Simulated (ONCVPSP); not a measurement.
**radium (Ra): ONCV pseudisation with LDA (Perdew-Wang 92), scalar-relativistic reference atom.**

| Property | Result |
| --- | --- |
| Element | Ra (Z = 88) |
| Generator | ONCVPSP 4.0.1 |
| Type | optimised norm-conserving Vanderbilt (ONCV) |
| Functional | LDA (Perdew-Wang 92) |
| Relativity | scalar-relativistic |
| Frozen core | [Xe] 4f14 5d10 6s2 |
| Valence charge | 8 |
| Reference configuration | 6p6 6d1 7s1 |
| Partial waves | 7s: rc 4.00 bohr, ncon 3, nbas 6, qcut 1.4 1/bohr, 2 projectors, debl 2.6 Ha; 6p: rc 3.55 bohr, ncon 4, nbas 8, qcut 4.5 1/bohr, 1 projector; 6d: rc 4.00 bohr, ncon 4, nbas 8, qcut 2.9 1/bohr, 2 projectors, debl 0.7 Ha |
| Local potential | polynomial inside 2.75 bohr (lpopt 5, dvloc0 -1 Ha) |
| Core correction | none |

All-electron outer shells of the reference configuration (LDA (PZ), scalar-relativistic, ld1.x):

| shell | level (eV) | outermost node (bohr) | outermost maximum (bohr) |
| --- | --- | --- | --- |
| 6s | -34.70 | 0.86 | 1.51 |
| 6p | -16.27 | 0.98 | 1.84 |
| 7s | -3.28 | 2.00 | 4.05 |
| 6d | -1.25 | 1.22 | 3.11 |

Question: Does the generator finish with these settings?

Answer: Yes, a potential is produced and its reference levels are reproduced.

Question: Estimate the cutoffs (Ha) at which the residual kinetic energy of the hardest occupied pseudo-wave falls to 1 and 0.1 mHa per electron.

Answer: 3.7 Ha and 5.0 Ha. The cutoffs count occupied waves only; projector 2 of the s channel, the hardest unoccupied one, needs 19 Ha at the loose tolerance.

Question: What does a ghost test show?

Answer: No bound ghost flagged; GHOST(+) flagged for s at 80.0 eV, s at 181.9 eV.

Its largest configuration-test error is +2.7 meV (6p6 6d0 7s2). 3 of 4 tests not solved or not reliable.

Run time: the ONCVPSP run behind this took 5.5 s on one thread (processor not recorded).
